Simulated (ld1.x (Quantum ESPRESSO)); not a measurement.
Pseudopotential generation for Co: PAW, PBE, scalar-relativistic.

- Element: Co
- Generator: ld1.x (Quantum ESPRESSO) 7.5
- Type: PAW
- Functional: PBE
- Relativity: scalar-relativistic
- Frozen core: [Ne]
- Valence charge: 17
- Reference configuration: 3s2 3p6 3d7 4s2 4p0
- Partial waves: 3s (bound): rcut 1.10, rcutus 1.40 bohr; 4s (bound): rcut 1.10, rcutus 1.40 bohr; 3p (bound): rcut 1.15, rcutus 1.20 bohr; 4p (bound, empty): rcut 1.15, rcutus 1.20 bohr; 3d (bound): rcut 0.65, rcutus 0.80 bohr; 3d channel at 0.55 Ry: rcut 0.65, rcutus 0.80 bohr
- Local potential: all-electron potential smoothed inside 1.05 bohr (lloc = -1)
- Core correction: a·sin(br)/r model core, default radius (core density twice the valence density)
- Augmentation charge: BESSEL, radius 0.50 bohr

All-electron outer shells of the reference configuration (PBE, scalar-relativistic, ld1.x):

```
shell  level (eV)  outermost node (bohr)  outermost maximum (bohr)
   2s     -899.00                   0.08                      0.21
   2p     -769.94                      –                      0.17
   3s     -102.40                   0.31                      0.66
   3p      -65.64                   0.28                      0.68
   3d       -8.20                      –                      0.66
   4s       -5.47                   0.96                      2.32
   4p       -1.28                   1.05                      3.25
```

Q: Is the overlap operator S = 1 + Σ q|β⟩⟨β| positive definite (Bessel basis up to 400 Ry)?

A: No: its lowest eigenvalue is -5.021, in the p channel, so the generalised eigenproblem breaks down once the basis is large enough.

Its largest configuration-test error is +58 meV (3s2 3p6 3d7 4s1 4p0). Test run stopped at test 2 of 7 (negative rho).

The ghost test of this file was not conclusive. Its overlap operator is not positive definite in a basis up to 400 Ry (lowest eigenvalue p -5.02), so the file is unfit for use: the generalised eigenproblem breaks down once the basis is large enough, and its test numbers describe a broken file.

Timing: the calculation behind this needed 1.5 s (wall time) on one thread (processor not recorded).
